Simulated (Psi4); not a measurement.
Cl2Sr (SMILES [Cl][Sr][Cl]), singlet, geometry from GFN2-xTB (such geometries of metal compounds can be far from the true shape) (core potentials on Sr).

Here is a job for Psi4.
```
memory 2 GB

molecule mol {
0 1
  Sr    0.291224   -0.610948    0.120886
  Cl    1.080314    1.073658   -1.546550
  Cl   -1.731286    0.291991    1.276334
}

set basis def2-svp
set reference rks

energy('r2scan')
print_variables()
```

Q: What does this run give for the dipole moment, total energy, number of basis functions, nuclear repulsion energy?

A: 
| Item | Value |
|---|---|
| dipole moment | 8.33 D |
| total energy | -950.945837 Ha |
| number of basis functions | 59 |
| nuclear repulsion energy | 109.6872 Eh |
